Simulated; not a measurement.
Er3+, configuration [Xe] 4f11. All-electron calculation, scalar-relativistic Kohn-Sham, LDA (Slater exchange, Perdew-Wang correlation), spin-unpolarised, spherical densities, finite nucleus; Fermi nuclear charge, rms radius 5.2516 fm. Program: a radial shooting solver on a logarithmic mesh with Libxc functionals.

Unscreened Slater integrals over Kohn-Sham orbitals (cm^-1). Empty in this configuration: 5d.

F0(4f,4f): 267550
F2(4f,4f): 125500
F4(4f,4f): 78404
F6(4f,4f): 56312
F0(4f,5p): 166010
F2(4f,5p): 56200
G2(4f,5p): 29030
G4(4f,5p): 22403
F0(4f,5s): 187160
G3(4f,5s): 34381
F0(4f,4d): 298110
F2(4f,4d): 141790
F4(4f,4d): 90252
G1(4f,4d): 166070
G3(4f,4d): 104320
G5(4f,4d): 73760
F0(4f,5d): 122160
F2(4f,5d): 30166
F4(4f,5d): 14717
G1(4f,5d): 14534
G3(4f,5d): 11608
G5(4f,5d): 8793.1
F0(5p,5p): 137960
F2(5p,5p): 74364
F0(5p,5s): 147780
G1(5p,5s): 98570
F0(5p,4d): 173230
F2(5p,4d): 47342
G1(5p,4d): 12937
G3(5p,4d): 12619
F0(5p,5d): 110750
F2(5p,5d): 53518
G1(5p,5d): 62659
G3(5p,5d): 38639
F0(5s,5s): 160730
F0(5s,4d): 197420
G2(5s,4d): 20343
F0(5s,5d): 115060
G2(5s,5d): 39076
F0(4d,4d): 339460
F2(4d,4d): 172210
F4(4d,4d): 115150
F0(4d,5d): 125120
F2(4d,5d): 22801
F4(4d,5d): 9180.7
G0(4d,5d): 4763.1
G2(4d,5d): 5647.1
G4(4d,5d): 4638.3
F0(5d,5d): 95982
F2(5d,5d): 50468
F4(5d,5d): 33395

Derived for the open shells (J is the average intra-shell exchange parameter used in DFT+U). 4f: F4/F2 = 0.625, F6/F2 = 0.449, J = (286 F2 + 195 F4 + 250 F6)/6435 = 10140 cm^-1.

The calculation behind this needed 0.14 s (wall time) on one thread (processor not recorded).
